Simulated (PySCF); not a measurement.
At²⁺ (astatine, charge +2) across methods

[Xe] 4f14 5d10 6s2 6p3, high-spin 4S determinant. All numbers are calculated (PySCF 2.14, a scalar-relativistic core potential, in def2-QZVPPD with the def2 core potential (60 electrons)).

```json
{"method": "CAM-B3LYP", "E (hartree)": "-261.4328", "mean ε 6s α (eV)": "-41.810", "mean ε 6s β (eV)": "-38.604", "mean ε 6p α (eV)": "-26.636", "Σ⟨r²⟩ (bohr²)": "47.81", "⟨S²⟩": "3.751"}
{"method": "PBE0", "E (hartree)": "-261.4626", "mean ε 6s α (eV)": "-40.249", "mean ε 6s β (eV)": "-36.926", "mean ε 6p α (eV)": "-25.424", "Σ⟨r²⟩ (bohr²)": "47.70", "⟨S²⟩": "3.751"}
{"method": "B3LYP", "E (hartree)": "-261.5327", "mean ε 6s α (eV)": "-39.638", "mean ε 6s β (eV)": "-36.952", "mean ε 6p α (eV)": "-25.005", "Σ⟨r²⟩ (bohr²)": "47.80", "⟨S²⟩": "3.751"}
{"method": "B97-3", "E (hartree)": "-261.5001", "mean ε 6s α (eV)": "-40.281", "mean ε 6s β (eV)": "-36.965", "mean ε 6p α (eV)": "-25.325", "Σ⟨r²⟩ (bohr²)": "47.61", "⟨S²⟩": "3.752"}
{"method": "LDA", "E (hartree)": "-261.1144", "mean ε 6s α (eV)": "-38.187", "mean ε 6s β (eV)": "-36.410", "mean ε 6p α (eV)": "-24.170", "Σ⟨r²⟩ (bohr²)": "47.80", "⟨S²⟩": "3.751"}
{"method": "r2SCAN", "E (hartree)": "-261.5740", "mean ε 6s α (eV)": "-38.832", "mean ε 6s β (eV)": "-35.784", "mean ε 6p α (eV)": "-24.578", "Σ⟨r²⟩ (bohr²)": "47.63", "⟨S²⟩": "3.753"}
{"method": "UHF", "E (hartree)": "-260.42001", "mean ε 6s α (eV)": "-45.959", "mean ε 6s β (eV)": "-38.688", "mean ε 6p α (eV)": "-28.652", "Σ⟨r²⟩ (bohr²)": "48.09", "⟨S²⟩": "3.754"}
{"method": "HSE06", "E (hartree)": "-261.4562", "mean ε 6s α (eV)": "-39.739", "mean ε 6s β (eV)": "-36.568", "mean ε 6p α (eV)": "-24.965", "Σ⟨r²⟩ (bohr²)": "47.76", "⟨S²⟩": "3.751"}
```

(1) Estimate the same row for PBE.

Energies and moments cover only the electrons outside the core potential. Spin-orbit coupling, which splits the p, d and f shells strongly at this Z, is absent. Spin-orbit coupling is strong in this species (close to jj coupling), so the high-spin LS determinant is a model state, not a physical level.

## Answers

(1) E (hartree) = -261.4737; mean ε 6s α (eV) = -37.966; mean ε 6s β (eV) = -35.853; mean ε 6p α (eV) = -24.073; Σ⟨r²⟩ (bohr²) = 47.75; ⟨S²⟩ = 3.751.
